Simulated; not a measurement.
Gas-phase electronic energies from the program, PBE0-D4/def2-TZVP geometries. CBS: MP2 limit from def2 TZ/QZ plus the TZ coupled-cluster correction, frozen cores. Functionals use def2-TZVPP. def2 core potentials past Kr. For I outer-core shells are correlated without core-valence functions, which leaves a few kJ/mol of doubt a bond. Each species was taken in one conformer, which may not be the lowest. Close contacts that the SMILES don't draw, and that count in the energies: S···B 2.15 Å in `CBCS`.

Reaction (substitution at a C–C bond): `CC(C)I` + `CBCS` → `CBCSC` + `CCI`

(1) Is it downhill or uphill in electronic energy at CCSD(T)/CBS, and by how much? (An estimate is asked.)

(2) What do these levels give: PBE-D4, r2SCAN-D4, r2SCANh-D4, r2SCAN0-D4, ωB97X-V, BLYP, r2SCANh, BHLYP, CCSD(T)/def2-SVP, HF/def2-TZVPP, HF/def2-QZVPP, MP2/CBS(def2)? (An estimate is asked.)

Largest T1 diagnostic among the species: 0.011.

Answers

(1) The calculation gave: Uphill: ΔE = +28.4 kJ/mol.

(2) The calculation gave: PBE-D4 33.3, r2SCAN-D4 29.8, r2SCANh-D4 28.9, r2SCAN0-D4 27.7, ωB97X-V 20.5, BLYP 15.9, r2SCANh 28.4, BHLYP 11.3, CCSD(T)/def2-SVP 44.8, HF/def2-TZVPP -5.0, HF/def2-QZVPP -6.1, MP2/CBS(def2) 34.0 kJ/mol.

From BLYP to BHLYP (50 % exact exchange), in def2-TZVPP and without D4, ΔE moves by −4.5 kJ/mol. In def2-TZVPP, CCSD(T) changes the Hartree–Fock value by +37.3 kJ/mol (the triples alone add +6.2 kJ/mol) and MP2 changes it by +43.0 kJ/mol. At CCSD(T), def2-SVP lies +16.4 kJ/mol from the extrapolated value and def2-TZVPP +3.9 kJ/mol.

Wall times of runs on species here (8 to 14 atoms): PBE-D4/def2-TZVPP single point (4 runs), 1.4 to 5.5 s each; r2SCANh-D4/def2-TZVPP single point (4 runs), 2.6 to 12 s each; PBE0-D4/def2-TZVP relaxation (4 runs), 8.5 to 55 s each; CCSD(T)/def2-TZVPP single point (4 runs), 41 s to 9.5 min each. They ran on 2 to 4 threads of Arm Neoverse V1 or Arm Neoverse V2 (where recorded). Some hosts were shared, and the program was a development build.
